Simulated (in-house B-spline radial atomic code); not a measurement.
Ionisation energies with and without relativity, with size and susceptibility from the Dirac run. Dirac energy differences include first-order Breit, QED and recoil terms. NIST's values go from ground level to ground level; the uncertainty of those that are theory runs from under 0.1 % in few-electron ions to several per cent in heavy many-electron ones. Computed with a radial B-spline atomic code at the basis-set limit: non-relativistic Hartree-Fock and Dirac-Hartree-Fock, averages of the configuration (point nuclei without relativity, finite nuclei with it).

Some pairs differ by more than the removed electron.

| ion | configuration | configuration after | ionisation non-relativistic (eV) | ionisation Dirac Breit and QED (eV) | tabulated value (eV) | tabulated kind | radius at density 0.001 (bohr) | diamagnetic susceptibility (10⁻⁶ cm³/mol) |
| --- | --- | --- | --- | --- | --- | --- | --- | --- |
| B | [He] 2s2 2p1 | [He] 2s2 | 7.932 | 7.929 | 8.298019 | measured | 3.901 | -12.55 |
| Mg | [Ne] 3s2 | [Ne] 3s1 | ? | ? | ? | measured | ? | ? |
| Ni | [Ar] 3d8 4s2 | [Ar] 3d9 | 6.115 | 6.618 | 7.639878 | measured | 4.435 | -29.496 |
| Te | [Kr] 4d10 5s2 5p4 | [Kr] 4d10 5s2 5p3 | ? | ? | ? | measured | ? | ? |
| Ir | [Xe] 4f14 5d7 6s2 | [Xe] 4f14 5d7 6s1 | 6.445 | 7.758 | 8.96702 | measured | 4.597 | -52.646 |
| Es | [Rn] 5f11 7s2 | [Rn] 5f11 7s1 | 4.382 | 5.260 | 6.3684 | measured | 5.162 | -74.216 |
| Sg | [Rn] 5f14 6d4 7s2 | [Rn] 5f14 6d3 7s2 | 9.737 | 6.300 | 7.8 | semi-empirical | 4.852 | -68.612 |

Question: Fill in the row of Mg.

Answer: ionisation non-relativistic (eV): 6.608; ionisation Dirac Breit and QED (eV): 6.617; tabulated value (eV): 7.646236; radius at density 0.001 (bohr): 4.586; diamagnetic susceptibility (10⁻⁶ cm³/mol): -23.389.

Question: Fill in the row of Te.

Answer: ionisation non-relativistic (eV): 8.960; ionisation Dirac Breit and QED (eV): 8.923; tabulated value (eV): 9.009808; radius at density 0.001 (bohr): 4.639; diamagnetic susceptibility (10⁻⁶ cm³/mol): -49.569.

Timing: 28 timed runs behind this needed 0.02 to 3.4 s of wall time each (median 0.29 s), on one thread (processor not recorded).
